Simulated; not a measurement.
Born–Oppenheimer molecular dynamics of BH₄NSSi (8 atoms, charge 0, multiplicity 1). It starts from a relaxed structure.

These are results of RKS revPBE/cc-pVDZ, not measurements.

- ensemble: NVT, Langevin thermostat
- time step: 0.5 fs
- steps asked: 150
- set temperature: 200 K
- friction: 0.001 /fs
- seed: 507255

First frame:

```xyz
8
Properties=species:S:1:pos:R:3
B -0.906 1.544 -0.202
Si 0.179 -0.124 0.065
N 1.675 0.014 0.763
S -0.868 -1.903 -0.651
H -2.000 1.510 -0.727
H -0.431 2.594 0.176
H 2.223 -0.856 0.886
H 0.127 -2.778 -0.309
```

Task: What does the run give?

Result: All steps were run.

```
steps done                                               : 150
time covered                                             : 75 fs
mean temperature over the second half                    : 87 K
spread of the potential energy over the second half      : 2.6 meV per atom
mean potential energy of the second half above the start : 10.0 meV per atom
```

The mean temperature of the second half is 57 % below the set value. A run of 0.075 ps of so small a system gives no equilibrium averages.

Task: What happens to the structure?

Result: The same pairs are bonded in the first frame and the last. Pairs count as bonded within 1.25 times the sum of covalent radii (0.12 Å more for H–H). Another seed would give other details.

Task: How do temperature and energy run in time?

Result: 
```json
{"time (fs)": "0.0", "T (K)": "175", "potential energy less start (eV)": "0.000"}
{"time (fs)": "2.5", "T (K)": "90", "potential energy less start (eV)": "0.083"}
{"time (fs)": "5.0", "T (K)": "123", "potential energy less start (eV)": "0.048"}
{"time (fs)": "7.5", "T (K)": "77", "potential energy less start (eV)": "0.101"}
{"time (fs)": "10.0", "T (K)": "63", "potential energy less start (eV)": "0.118"}
{"time (fs)": "12.5", "T (K)": "84", "potential energy less start (eV)": "0.097"}
{"time (fs)": "15.0", "T (K)": "71", "potential energy less start (eV)": "0.103"}
{"time (fs)": "17.5", "T (K)": "79", "potential energy less start (eV)": "0.095"}
{"time (fs)": "20.0", "T (K)": "111", "potential energy less start (eV)": "0.052"}
{"time (fs)": "22.5", "T (K)": "78", "potential energy less start (eV)": "0.090"}
{"time (fs)": "25.0", "T (K)": "116", "potential energy less start (eV)": "0.051"}
{"time (fs)": "27.5", "T (K)": "84", "potential energy less start (eV)": "0.084"}
{"time (fs)": "30.0", "T (K)": "82", "potential energy less start (eV)": "0.087"}
{"time (fs)": "32.5", "T (K)": "70", "potential energy less start (eV)": "0.095"}
{"time (fs)": "35.0", "T (K)": "42", "potential energy less start (eV)": "0.125"}
{"time (fs)": "37.5", "T (K)": "69", "potential energy less start (eV)": "0.098"}
{"time (fs)": "40.0", "T (K)": "89", "potential energy less start (eV)": "0.076"}
{"time (fs)": "42.5", "T (K)": "95", "potential energy less start (eV)": "0.072"}
{"time (fs)": "45.0", "T (K)": "118", "potential energy less start (eV)": "0.049"}
{"time (fs)": "47.5", "T (K)": "86", "potential energy less start (eV)": "0.083"}
{"time (fs)": "50.0", "T (K)": "91", "potential energy less start (eV)": "0.074"}
{"time (fs)": "52.5", "T (K)": "75", "potential energy less start (eV)": "0.088"}
{"time (fs)": "55.0", "T (K)": "46", "potential energy less start (eV)": "0.120"}
{"time (fs)": "57.5", "T (K)": "73", "potential energy less start (eV)": "0.094"}
{"time (fs)": "60.0", "T (K)": "56", "potential energy less start (eV)": "0.113"}
{"time (fs)": "62.5", "T (K)": "87", "potential energy less start (eV)": "0.077"}
{"time (fs)": "65.0", "T (K)": "85", "potential energy less start (eV)": "0.081"}
{"time (fs)": "67.5", "T (K)": "101", "potential energy less start (eV)": "0.063"}
{"time (fs)": "70.0", "T (K)": "102", "potential energy less start (eV)": "0.062"}
{"time (fs)": "72.5", "T (K)": "117", "potential energy less start (eV)": "0.055"}
{"time (fs)": "75.0", "T (K)": "79", "potential energy less start (eV)": "0.091"}
```

Run time: 4.2 min on 1 thread of Arm Neoverse V1 (shared host), peak memory 0.12 GiB.
